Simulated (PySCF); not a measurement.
## EPR parameters of C5H5O3

Species: C₅H₅O₃ (doublet state).
Z-matrix (Å and degrees, GFN2-xTB geometry), rows numbered from 1:
```
C 
O   1  1.4140
C   2  1.3379  1  117.41
C   3  1.3436  2  128.26  1  -146.23
O   4  1.3498  3  112.98  2  -173.54
C   5  1.3591  4  110.38  3    -5.88
O   6  1.1932  5  123.58  4  -178.68
C   6  1.5215  5  107.77  4    -1.87
H   1  1.0882  2  105.77  3   175.35
H   1  1.0940  2  111.34  3    56.63
H   1  1.0944  2  111.57  3   -65.92
H   8  1.0916  3  111.90  2    53.99
H   8  1.0924  3  114.25  2   -69.68
```

The hyperfine couplings belong to this conformer and change with its torsions.

The species is `COC1=[C]OC(=O)C1` [radical].

Theory: PySCF 2.14.0, UKS B3LYP, pcH-1 on C H O, non-relativistic, mean-field spin-orbit, GIAO. Geometry: GFN2-xTB, one conformer, isolated molecule. The geometry wasn't refined by DFT: couplings that depend on bond lengths, twists or pyramidal angles can differ widely from those at the functional's own minimum. Stability of the SCF solution: not tested.

```json
{"g1, g2, g3": "2.00199, 2.00234, 2.00317", "g_iso": "2.00250", "Form of g": "rhombic: the two nearest values differ by 30 % of g3 − g1", "⟨S²⟩": "0.7553 (exact 0.7500)", "α and β electrons": "30, 29", "HOMO–LUMO gap, α and β orbitals": "5.44, 2.50 eV"}
```

Hyperfine couplings atom by atom, in G; T1 to T3 are the principal values of the dipolar part (MHz turned into gauss with g_iso; 10 G = 1 mT):

| atom | isotope | a_iso | T1 | T2 | T3 | Mulliken spin population |
| --- | --- | --- | --- | --- | --- | --- |
| C1 | 13C | -1.1 | -0.1 | -0.1 | 0.2 | 0.00 |
| O2 | 17O | -1.0 | -3.2 | 1.1 | 2.2 | 0.02 |
| C3 | 13C | 8.5 | -7.5 | -3.3 | 10.8 | -0.02 |
| C4 | 13C | 189.7 | -25.1 | -19.8 | 45.0 | 0.88 |
| O5 | 17O | -31.7 | -5.6 | 2.4 | 3.2 | 0.01 |
| C6 | 13C | 12.7 | -1.5 | -1.3 | 2.8 | 0.02 |
| O7 | 17O | -0.6 | -3.9 | 1.9 | 2.0 | 0.03 |
| C8 | 13C | 4.3 | -2.6 | -1.9 | 4.4 | 0.06 |
| H9 | 1H | -0.1 | -0.3 | -0.3 | 0.7 | 0.00 |
| H10 | 1H | 1.0 | -0.5 | -0.4 | 0.9 | 0.00 |
| H11 | 1H | 0.2 | -0.5 | -0.4 | 0.9 | 0.00 |
| H12 | 1H | 4.0 | -1.5 | -0.3 | 1.8 | 0.00 |
| H13 | 1H | -3.9 | -1.2 | -0.8 | 2.0 | -0.01 |

The largest Mulliken spin populations are on C4 (+0.88) and C8 (+0.06). C4 is the only atom above +0.15.

Axes: g1 points within 6° of the C4–O5 bond.

Under fast tumbling the dipolar parts average out, and these isotropic splittings remain: 3 × 1H (H9/H10/H11, I = 1/2, 4 lines) with 0.04 mT.

Means are taken over nuclei equivalent by connectivity, which assumes that they swap fast.

The 13C coupling of C4 (531.6 MHz) shows only in satellite lines or after enrichment, since that isotope makes up about 1.07 % of natural carbon.

The 17O coupling of O5 (-89.0 MHz) shows only in satellite lines or after enrichment, since that isotope makes up about 0.038 % of natural oxygen.

The PySCF run behind this (13 atoms in its input) took 58 s on one thread of Arm Neoverse V1, with a peak memory of 1 GiB. The host was shared with other jobs.
